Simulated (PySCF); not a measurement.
Isomers of C5H14SSi, mass 134.059 u with the commonest isotopes. Method used: PBE0-D3(BJ)/def2-SVP geometry optimisation, gas phase in PySCF 2.14.0. One conformer each, none proved a minimum here; rigid rotors.

Task: Order these by rotational constant B, smallest first.
A. `[CH3:1][S:2][SiH2:3][C:4]([CH3:5])([CH3:6])[CH3:7]` with C1–S2–Si3–C4 180°
B. `[CH3:1][CH:2]([CH3:3])[CH2:4][CH2:5][S:6][SiH3:7]` with C1–C2–C4–C5 64°, C2–C4–C5–S6 -178°, C4–C5–S6–Si7 -68°
C. `[CH3:1][C:2]([CH3:3])([CH3:4])[CH2:5][S:6][SiH3:7]` with C2–C5–S6–Si7 -177°
D. `[CH3:1][CH2:2][C@@H:3]([CH3:4])[CH2:5][S:6][SiH3:7]` with C1–C2–C3–C4 -63°, C2–C3–C5–S6 173°, C3–C5–S6–Si7 -67°
E. `[CH3:1][CH2:2][C@H:3]([CH3:4])[S:5][SiH2:6][CH3:7]` with C1–C2–C3–C4 -172°, C2–C3–S5–Si6 -144°, C3–S5–Si6–C7 -179°
F. `[CH3:1][CH2:2][CH2:3][CH2:4][CH2:5][S:6][SiH3:7]` with C1–C2–C3–C4 177°, C2–C3–C4–C5 66°, C3–C4–C5–S6 -178°, C4–C5–S6–Si7 -70°

Result: F (577.2 MHz), B (734.0 MHz), D (816.9 MHz), C (842.1 MHz), E (916.5 MHz), A (948.7 MHz).

Task: Order these by out-of-plane moment Σ m c² = (Ia + Ib − Ic)/2, smallest first.
A. `[CH3:1][CH2:2][C@H:3]([CH3:4])[S:5][SiH2:6][CH3:7]` with C1–C2–C3–C4 -172°, C2–C3–S5–Si6 -144°, C3–S5–Si6–C7 -179°
B. `[CH3:1][CH2:2][CH2:3][CH2:4][CH2:5][S:6][SiH3:7]` with C1–C2–C3–C4 177°, C2–C3–C4–C5 66°, C3–C4–C5–S6 -178°, C4–C5–S6–Si7 -70°
C. `[CH3:1][CH2:2][C@@H:3]([CH3:4])[CH2:5][S:6][SiH3:7]` with C1–C2–C3–C4 -63°, C2–C3–C5–S6 173°, C3–C5–S6–Si7 -67°
D. `[CH3:1][C:2]([CH3:3])([CH3:4])[CH2:5][S:6][SiH3:7]` with C2–C5–S6–Si7 -177°
E. `[CH3:1][CH:2]([CH3:3])[CH2:4][CH2:5][S:6][SiH3:7]` with C1–C2–C4–C5 64°, C2–C4–C5–S6 -178°, C4–C5–S6–Si7 -68°

Result: B (20.68 u·Å²), E (22.24 u·Å²), A (45.81 u·Å²), D (59.96 u·Å²), C (70.55 u·Å²).

Task: Order these by dipole moment, largest first.
A. `[CH3:1][CH2:2][C@H:3]([CH3:4])[S:5][SiH2:6][CH3:7]` with C1–C2–C3–C4 -172°, C2–C3–S5–Si6 -144°, C3–S5–Si6–C7 -179°
B. `[CH3:1][CH2:2][CH2:3][CH2:4][CH2:5][S:6][SiH3:7]` with C1–C2–C3–C4 177°, C2–C3–C4–C5 66°, C3–C4–C5–S6 -178°, C4–C5–S6–Si7 -70°
C. `[CH3:1][C:2]([CH3:3])([CH3:4])[CH2:5][S:6][SiH3:7]` with C2–C5–S6–Si7 -177°

Result: B (1.74 D), C (1.46 D), A (0.87 D).

| SMILES | point group | Ia (u·Å²) | Ib (u·Å²) | Ic (u·Å²) | κ | μa (D) | μb (D) | μc (D) |
| --- | --- | --- | --- | --- | --- | --- | --- | --- |
| CCCCCS[SiH3] | C1 | 104.64 | 875.62 | 938.89 | -0.98 | 1.43 | 0.92 | 0.38 |
| CC[C@H](C)S[SiH2]C | C1 | 175.21 | 551.44 | 635.03 | -0.88 | 0.03 | 0.31 | 0.82 |
| CC(C)CCS[SiH3] | C1 | 152.21 | 688.48 | 796.22 | -0.93 | 1.50 | 0.68 | 0.69 |
| CC(C)(C)CS[SiH3] | near Cs | 144.96 | 600.12 | 625.15 | -0.97 | 0.81 | 1.21 | 0.03 |
| CS[SiH2]C(C)(C)C | Cs | 152.62 | 532.71 | 564.95 | -0.96 | 0.06 | 0.89 | 0.00 |
| CC[C@@H](C)CS[SiH3] | C1 | 158.86 | 618.69 | 636.46 | -0.98 | 1.33 | 1.05 | 0.12 |

Cost: 6 timed runs behind this (PBE0-D3(BJ)/def2-SVP geometry optimisation; inputs of 21 atoms) took 99 s to 6 min of wall time each (median 2.4 min), on one thread of Arm Neoverse N1 or Intel Xeon at 2.5 GHz. The hosts were shared with other jobs.
